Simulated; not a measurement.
`C[S][Zn][NH2]` + `CC` → `[CH3][Zn][NH2]` + `CSC`  (formal exchange of groups at a Zn–S bond)

Program: an electronic-structure code. Geometries: PBE0-D4/def2-TZVP. ΔE: electronic, gas phase. CCSD(T)/CBS adds triple-zeta CCSD(T) − MP2 to the extrapolated MP2 energy (def2 sets, frozen cores). This one scheme is used for every species. Scalar relativity is left out up to krypton. One conformer a species, not always the lowest.

```json
{"species": "`C[S][Zn][NH2]`", "HF/def2-SVP energy (Eh)": "-2270.14444"}
{"species": "`CC`", "HF/def2-SVP energy (Eh)": "-79.17500"}
{"species": "`[CH3][Zn][NH2]`", "HF/def2-SVP energy (Eh)": "-1872.70347"}
{"species": "`CSC`", "HF/def2-SVP energy (Eh)": "-476.56855"}
```

**Question.** Work out ΔE.

**Answer.** ΔE = (-1872.70347) + (-476.56855) − (-2270.14444) − (-79.17500) = 0.04742 Eh = +124.5 kJ/mol. CCSD(T)/CBS gives +96.9 kJ/mol.

Largest T1 diagnostic among the species: 0.014.

Leaving LDA and LC-ωPBE aside and taking each functional with its dispersion term where it has one, the values, not all of them listed here, spread over 13.2 kJ/mol, from revPBE-D4 to BHLYP-D4. LDA lies −4.1 kJ/mol from PBE without D4. From r2SCAN to r2SCAN0 (25 % exact exchange), in def2-TZVPP and without D4, ΔE moves by +3.5 kJ/mol.

Wall times of runs on species here (8 to 9 atoms): CCSD(T)/def2-SVP single point (2 runs), 0.5 to 1.6 s each on 2 threads; PBE0-D4/def2-TZVP vibrational analysis (4 runs), 20 s to 2 min each on 2 to 4 threads. They ran on Arm Neoverse V1 or Arm Neoverse V2 (where recorded). Some hosts were shared, and the program was a development build.
